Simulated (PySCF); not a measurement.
# Excitation energy of At by level of theory

At [Xe] 4f14 5d10 6s2 6p5 (2P) → At [Xe] 4f14 5d10 6s2 6p4 7s1, s spin flipped, as a difference of total energies. All numbers are calculated (PySCF 2.14, a scalar-relativistic core potential, in aug-cc-pVTZ-PP with ECP60MDF (6s5p4d2f, 55 functions)). Correlated levels: valence: 5s2 5p6 5d10 frozen. The calculations carry no spin-orbit coupling.

```
           method  excitation energy (eV)
              UHF                   6.038
              LDA                   6.522
             PBE0                   6.484
            B3LYP                   6.457
             BP86                   6.401
            wB97X                   6.716
          LC-wPBE                   6.635
    MP2 (valence)                   6.372
SCS-MP2 (valence)                   6.395
```

Q: Estimate what r2SCAN gives.

A: 6.389 eV, closest to SCS-MP2 (valence) among the rows shown.

Q: Estimate what PBE gives.

A: 6.384 eV, closest to SCS-MP2 (valence) among the rows shown.

Spin-orbit coupling is strong in these open shells (close to jj coupling). The scalar numbers leave it out and a first-order estimate fails, so it can dominate the gap to the real levels.

The upper determinant mixes two multiplicities, so it lies between the two terms.

The promoted electron is Rydberg-like, and one or two diffuse shells describe it only roughly, which tends to raise the upper state.
